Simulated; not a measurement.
What each rung costs, and what it gives

Saddle point of C2H9NSi, singlet (C₂H₉NSi (CN[SiH2]C) → CH₅NSi ([CH3][N][SiH2]) + CH₄; bonds formed: C2–H5; bonds broken: Si1–C2, N3–H5), PBE0-D4/def2-TZVP structure:

```xyz
13
angstrom
Si -0.2672 0.1731 0.9755
C 0.1644 1.9067 -0.1468
N 0.0629 -0.7895 -0.2819
C 0.0820 -2.1584 -0.6849
H 0.2749 0.6986 -0.5598
H 0.6622 0.5025 2.1037
H -1.6450 0.4353 1.5075
H -0.2569 2.2547 -1.0934
H -0.5117 2.3290 0.6145
H 1.1651 2.3000 0.0157
H 0.2385 -2.2319 -1.7674
H -0.8588 -2.6849 -0.4696
H 0.8896 -2.7353 -0.2134
```

Barriers are electronic and count from the start structure reached by relaxing down the imaginary mode.

Basis: as named in each row; cores frozen in the correlated methods. B3LYP uses VWN-RPA correlation. Extrapolation: Hartree–Fock as exp(−7.88 √X), correlation as X^−2.97.

Times are rough, for one single point on 4 threads of a shared host (AMD EPYC).

The estimate by CCSD(T) at an estimated basis limit (MP2 extrapolated from triple and quadruple zeta, plus CCSD(T) − MP2 in triple zeta) is 3.666 eV.

```json
{"method": "HF", "basis": "STO-3G", "time (s)": "under 1", "barrier (eV)": "7.688", "method less estimate": "4.022"}
{"method": "PBE-D4", "basis": "STO-3G", "time (s)": "under 1", "barrier (eV)": "5.670", "method less estimate": "2.004"}
{"method": "SPW92", "basis": "def2-SVP", "time (s)": "1", "barrier (eV)": "3.190", "method less estimate": "-0.476"}
{"method": "B3LYP-D4", "basis": "6-31G", "time (s)": "2", "barrier (eV)": "4.314", "method less estimate": "0.648"}
{"method": "PBE-D4", "basis": "def2-SVP", "time (s)": "2", "barrier (eV)": "3.336", "method less estimate": "-0.330"}
{"method": "PBE0-D4", "basis": "def2-SVP", "time (s)": "2", "barrier (eV)": "3.617", "method less estimate": "-0.049"}
{"method": "SPW92", "basis": "def2-TZVPP", "time (s)": "3", "barrier (eV)": "3.127", "method less estimate": "-0.539"}
{"method": "PBE-D4", "basis": "def2-TZVPP", "time (s)": "4", "barrier (eV)": "3.271", "method less estimate": "-0.395"}
{"method": "BLYP-D4", "basis": "def2-TZVPP", "time (s)": "5", "barrier (eV)": "3.398", "method less estimate": "-0.268"}
{"method": "PBE0-D4", "basis": "def2-TZVPP", "time (s)": "6", "barrier (eV)": "3.530", "method less estimate": "-0.136"}
{"method": "wB97M-V", "basis": "def2-SVP", "time (s)": "6", "barrier (eV)": "3.732", "method less estimate": "0.066"}
{"method": "B3LYP-D4", "basis": "def2-TZVPP", "time (s)": "6", "barrier (eV)": "3.600", "method less estimate": "-0.066"}
{"method": "BHLYP-D4", "basis": "def2-TZVPP", "time (s)": "6", "barrier (eV)": "3.896", "method less estimate": "0.230"}
{"method": "CAM-B3LYP-D4", "basis": "def2-TZVPP", "time (s)": "7", "barrier (eV)": "3.712", "method less estimate": "0.046"}
{"method": "r2SCAN-D4", "basis": "def2-TZVPP", "time (s)": "8", "barrier (eV)": "3.470", "method less estimate": "-0.196"}
{"method": "r2SCAN0-D4", "basis": "def2-TZVPP", "time (s)": "8", "barrier (eV)": "3.642", "method less estimate": "-0.024"}
{"method": "CCSD(T)", "basis": "def2-SVP", "time (s)": "9", "barrier (eV)": "3.884", "method less estimate": "0.218"}
{"method": "B2PLYP", "basis": "def2-TZVPP", "time (s)": "13", "barrier (eV)": "3.631", "method less estimate": "-0.035"}
{"method": "PBE-QIDH", "basis": "def2-TZVPP", "time (s)": "13", "barrier (eV)": "3.671", "method less estimate": "0.005"}
{"method": "RPA on PBE", "basis": "def2-TZVPP", "time (s)": "13", "barrier (eV)": "3.676", "method less estimate": "0.010"}
{"method": "B97M-V", "basis": "def2-TZVPP", "time (s)": "14", "barrier (eV)": "3.592", "method less estimate": "-0.074"}
{"method": "wB97X-V", "basis": "def2-TZVPP", "time (s)": "14", "barrier (eV)": "3.733", "method less estimate": "0.067"}
{"method": "wB97M-V", "basis": "def2-TZVPP", "time (s)": "14", "barrier (eV)": "3.658", "method less estimate": "-0.007"}
{"method": "MP2", "basis": "def2-QZVPP", "time (s)": "51", "barrier (eV)": "3.575", "method less estimate": "-0.091"}
{"method": "CCSD(T)", "basis": "def2-TZVPP", "time (s)": "230", "barrier (eV)": "3.704", "method less estimate": "0.038"}
```

All methods are single points on the PBE0-D4 structures.

The T1 diagnostic stays at or below 0.015. The restricted Hartree–Fock reference is unstable towards an unrestricted one at one or more of these structures.

Labels in which every atom is bracketed show which atoms are joined, not bond orders.
